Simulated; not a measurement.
Ideal-gas functions of AlB2H5O, SMILES `[BH2][AlH][BH]O` at 800 K and 1 bar, from a frequency run at PBE0-D4/def2-TZVP.

Molar mass 69.64 g/mol, point group C1 (symmetry number 1), electronic degeneracy 1, moments of inertia 37.976, 201.873, 219.628 u Å². Harmonic wavenumbers (cm⁻¹, unscaled): 62, 114, 161, 260, 343, 437, 472, 553, 577, 631, 850, 877, 984, 1144, 1183, 1324, 1859, 2481, 2548, 2619, 3832.

Use S(trans) = R[1.5 ln M + 2.5 ln T − 1.1517]; rotational temperatures θ = 24.2544 K / I; S(rot) = R[ln(√π/σ · √(T³/θAθBθC)) + 1.5]; for each mode x = 1.438777 ν̃/T, S = R[x/(eˣ − 1) − ln(1 − e⁻ˣ)] and H = RT x/(eˣ − 1); 1 cm⁻¹ = 0.0119627 kJ/mol; R = 8.31446 J/(mol·K).

**Question.** By hand: the entropy, in J/(mol·K).

**Answer.** Translation 182.3. Rotation: θ = 0.6387, 0.1201, 0.1104 K, giving 120.4. Vibration, mode by mode: 26.56, 21.50, 18.65, 14.71, 12.46, 10.53, 9.92, 8.69, 8.37, 7.70, 5.55, 5.34, 4.58, 3.64, 3.45, 2.82, 1.32, 0.53, 0.48, 0.43, 0.07, in all 167.3. Electronic 0.0. Sum 470.0 J/(mol·K).

**Question.** By hand: H − E and G − E in kJ/mol, counted from the electronic energy.

**Answer.** Zero-point energy ½ × 23311 × 0.0119627 = 139.4; thermal vibration 63.2; translation, rotation and pV give 4 RT = 26.6. H − E = 229.2 kJ/mol, and G − E = 229.2 − 800 × 470.0/1000 = -146.8 kJ/mol.

Vibration gives 36 % of the entropy, 48.1 J/(mol·K) of it from the modes under 150 cm⁻¹: soft modes count most, and the harmonic formula is weakest for them. The sum counts one conformer and one mirror image; others add a mixing term.

Wall-clock times of runs on this molecule (9 atoms): PBE0-D4/def2-TZVP relaxation, 29 s; PBE0-D4/def2-TZVP vibrational analysis, 2 min. They ran on 2 threads of Intel Xeon Platinum 8488C. The hosts were shared, so the times are rough. The program was a development build.
